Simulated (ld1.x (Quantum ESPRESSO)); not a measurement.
**Pseudopotential generation for At (Z = 85): TM, PBE, scalar-relativistic.**

At (Z = 85), norm-conserving Troullier–Martins (Kleinman–Bylander form), made with ld1.x (Quantum ESPRESSO) 7.5 (PBE, scalar-relativistic). Core [Kr] 4d10 4f14, reference 5s2 5p6 5d10 6s1.75 6p5.25. Waves: 5s (bound): rc 1.25 bohr; 5p (bound): rc 1.35 bohr; 5d (bound): rc 1.64 bohr. Local part: all-electron potential smoothed inside 1.25 bohr (lloc = -1). Core correction: Bessel-smoothed model core inside 0.70 bohr.

Occupied shells without a wave of their own: 6p, 6s. They enter only through the test configuration that unscreens the potential, and ld1.x also counts them in the model core charge.

All-electron outer shells of the reference configuration (PBE, scalar-relativistic, ld1.x):

| shell | level (eV) | outermost node (bohr) | outermost maximum (bohr) |
| --- | --- | --- | --- |
| 4d | -489.12 | 0.18 | 0.37 |
| 4f | -194.93 | – | 0.33 |
| 5s | -186.95 | 0.43 | 0.74 |
| 5p | -117.25 | 0.46 | 0.82 |
| 5d | -40.02 | 0.49 | 0.97 |
| 6s | -19.61 | 0.93 | 1.70 |
| 6p | -6.83 | 1.07 | 2.16 |

What the tests gave:

| Item | Value |
| --- | --- |
| Cutoffs needed | 120 Ry and 180 Ry (the cutoffs (Ry, on a coarse ladder) from which the occupation-weighted sum of valence levels, in a spherical-Bessel basis at the reference potential, stays within 10 and 1 mRy of its value at 400 Ry) |
| Ghost test | no extra level below or beside the all-electron valence levels (s, p, d, f tested) (spherical-Bessel basis up to 400 Ry, 20 bohr box) |
| Largest excitation error | -1222 meV (all-electron minus pseudo) for 5s2 5p6 5d10 6s1 6p6, out of 7 test configurations |

The potential misses its own reference levels by up to 1.8 eV, so it is not fit for use. ld1.x takes every shell without a wave as core, so the model core holds the 6p, 6s electrons as well and exchange and correlation see them twice. This cancels in the reference configuration, but the file is broken for other ones, and its errors say nothing about a proper core correction.

Generation and tests took about 2.1 s on one core of a shared server CPU.
